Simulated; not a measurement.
Values are calculated unless marked as measured or tabulated.
Fm89+, 11 electrons, occupied as [Ne] 3s1.

Code: a radial shooting solver on a logarithmic mesh with Libxc functionals. Model: scalar-relativistic Kohn-Sham, PBEsol, spin-polarised, spherical densities, finite nucleus; open shells are filled with parallel spins first (spin-orbit coupling, left out, can overturn this in heavy ions); Fermi nuclear charge, rms radius 5.89 fm (estimated from 0.836 A^(1/3) + 0.57 fm).

Energy parts (eV):
total: -614298.97
kinetic: 806827.74
electron-nucleus: -1450723.31
Hartree: 35223.33
exchange-correlation: -5626.73

Orbitals (lengths in bohr, moments of r in powers of bohr; <r^-3> diverges for s and p1/2; r(max) is where P^2 peaks):
orbital	occ.	eigenvalue (eV)	<r^-3>	r(max)
1s up	1	-152178.8	-	0.006919
1s down	1	-152170.7	-	0.006920
2s up	1	-36710.19	-	0.04200
2s down	1	-36702.37	-	0.04200
2p up	3	-31337.04	70440	0.03672
2p down	3	-31329.53	70460	0.03672
3s up	1	-15021.07	-	0.1149
3s down	0	-14982.47	-	0.1149
3p up	0	-13475.08	21300	0.1177
3p down	0	-13436.90	21330	0.1176
4s up	0	-8032.931	-	0.2289

The highest occupied level is 3s up at -15021.1 eV. The electron density at the nucleus is 1.338e+07 e/bohr^3 (large components only). The density falls to 0.001 e/bohr^3 at r = 0.36 bohr. Summed over all electrons, <r^2> = 0.03960 bohr^2, which gives a Langevin (diamagnetic) susceptibility term of -0.0314 x 10^-6 cm^3/mol. For comparison, the ionisation energy in NIST's Atomic Spectra Database is 15000 eV (theoretical). In exact Kohn-Sham theory the highest level is minus the ionisation energy, but local and semilocal functionals leave it too shallow, through self-interaction and a potential that decays too fast; potentials with the right tail come closer.

The run behind this needed 0.11 s of wall time on one thread (processor not recorded).
